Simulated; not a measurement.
A set of 12 reactions (group exchange), with CCSD(T)/CBS values in kJ/mol:

```json
{"reaction": "`CC1(F)BO1` + SiH₄ → `CC1([SiH3])BO1` + H–F", "ΔE": "-47.0"}
{"reaction": "`CC(C)[NH][Ga]([Cl])[Cl]` + SiH₄ → `CC(C)[SiH3]` + `[NH2][Ga]([Cl])[Cl]`", "ΔE": "-42.4"}
{"reaction": "`[NH2][GeH2][SiH](N)O` + CH₄ → `C[SiH](N)[GeH2][NH2]` + H₂O", "ΔE": "104.4"}
{"reaction": "`[CH3][AlH][SiH2][SbH2]` + `CCCF` → `CC[SiH2][SbH2]` + `[CH3][AlH][CH2]F`", "ΔE": "39.0"}
{"reaction": "`C[O][ZnH]` + `B[SiH2]O` → `O[SiH2][BH][ZnH]` + CH₃OH", "ΔE": "45.1"}
{"reaction": "`COC(F)[SeH]` + `N[SiH2][SiH3]` → `N[SiH2][SiH2][SeH]` + `COCF`", "ΔE": "-121.1"}
{"reaction": "`O[B](O)[SbH2]` + `OCS` → `OCB(O)O` + `[SH][SbH2]`", "ΔE": "-116.2"}
{"reaction": "`[SiH3][NH][AlH][TeH]` + `C[SiH3]` → `[SiH3][CH2][AlH][TeH]` + `N[SiH3]`", "ΔE": "88.9"}
{"reaction": "`C[Se][SiH2][Se]C` + `OBO` → `C[Se]B(O)O` + `C[Se][SiH3]`", "ΔE": "17.2"}
{"reaction": "`N=C(Cl)BN` + `[SiH3]Cl` → `NB[SiH2]Cl` + `N=CCl`", "ΔE": "48.5"}
{"reaction": "`C=N[SiH2][TeH]` + SiH₄ → `[SiH3][SiH2][TeH]` + `C=N`", "ΔE": "40.9"}
{"reaction": "`COB(C)[SeH]` + `BBCl` → `ClBB[SeH]` + `CBOC`", "ΔE": "-27.4"}
```

Gas-phase electronic energies from the program, PBE0-D4/def2-TZVP geometries. CCSD(T)/CBS is the MP2 limit (def2-TZVPP, def2-QZVPP) plus CCSD(T) − MP2 in def2-TZVPP, frozen cores. This one scheme is used for every species. DFT in def2-TZVPP. B3LYP here is the variant with VWN-RPA as its local correlation; programs differ in this. def2 core potentials past Kr. For Ga, Ge, Sb, Se, Te outer-core shells are correlated without core-valence functions, which leaves a few kJ/mol of doubt a bond. Scalar relativity is left out up to krypton. Each species was taken in one conformer, which may not be the lowest.

(1) Give the mean, mean absolute and largest difference (level minus CCSD(T)/CBS, kJ/mol) for: PBE-D4, r2SCAN-D4, B3LYP-D4, B2PLYP, PBE, r2SCAN, PBE0, B3LYP, HF/def2-TZVPP, CCSD/def2-TZVPP, CCSD(T)/def2-TZVPP, HF/def2-QZVPP, MP2/def2-QZVPP, HF/CBS(def2). (An estimate is asked.)

The largest T1 diagnostic in the set is 0.017, for `C[O][ZnH]` (customary mark 0.02).

CCSD(T)/CBS is a level of theory with its own doubt, and the functionals carry their triple-zeta basis error, so these figures describe this set and don't rank the functionals.

Results:

(1) The program gave:
```json
{"level": "PBE-D4", "mean": "-0.6", "mean absolute": "6.7", "largest": "12.5"}
{"level": "r2SCAN-D4", "mean": "2.0", "mean absolute": "3.9", "largest": "16.8"}
{"level": "B3LYP-D4", "mean": "1.9", "mean absolute": "4.1", "largest": "14.3"}
{"level": "B2PLYP", "mean": "2.5", "mean absolute": "5.4", "largest": "15.0"}
{"level": "PBE", "mean": "-0.6", "mean absolute": "7.6", "largest": "19.2"}
{"level": "r2SCAN", "mean": "2.0", "mean absolute": "4.4", "largest": "18.6"}
{"level": "PBE0", "mean": "-1.6", "mean absolute": "6.2", "largest": "16.9"}
{"level": "B3LYP", "mean": "2.0", "mean absolute": "6.8", "largest": "25.1"}
{"level": "HF/def2-TZVPP", "mean": "3.9", "mean absolute": "11.2", "largest": "34.2"}
{"level": "CCSD/def2-TZVPP", "mean": "1.0", "mean absolute": "3.1", "largest": "9.7"}
{"level": "CCSD(T)/def2-TZVPP", "mean": "1.4", "mean absolute": "2.7", "largest": "6.5"}
{"level": "HF/def2-QZVPP", "mean": "4.2", "mean absolute": "11.8", "largest": "33.6"}
{"level": "MP2/def2-QZVPP", "mean": "1.0", "mean absolute": "4.0", "largest": "10.2"}
{"level": "HF/CBS(def2)", "mean": "4.2", "mean absolute": "11.8", "largest": "33.5"}
```

Wall-clock times of runs on species here (2 to 15 atoms): PBE-D4/def2-TZVPP single point (46 runs), 0.2 to 8 s each on 2 to 4 threads, plus one NVIDIA H100 GPU for 4 of the runs; r2SCAN-D4/def2-TZVPP single point (46 runs), 0.45 to 12 s each on 2 to 4 threads, plus one NVIDIA H100 GPU for 4 of the runs; B3LYP-D4/def2-TZVPP single point (46 runs), 0.25 to 20 s each on 2 to 4 threads, plus one NVIDIA H100 GPU for 4 of the runs; CCSD(T)/def2-QZVPP single point (10 runs), 0.75 to 87 s each on 2 to 4 threads, plus one NVIDIA H100 GPU for 2 of the runs; PBE0-D4/def2-TZVP relaxation (46 runs), 0.76 to 79 s each on 2 to 4 threads, plus one NVIDIA H100 GPU for 5 of the runs; PBE0-D4/def2-TZVP vibrational analysis (30 runs), 0.8 s to 4.8 min each on 2 to 4 threads, plus one NVIDIA H100 GPU for one of the runs. They ran on various AMD EPYC, Arm Neoverse and Intel Xeon processors (where recorded). Some hosts and some GPUs were shared, and the program was a development build.
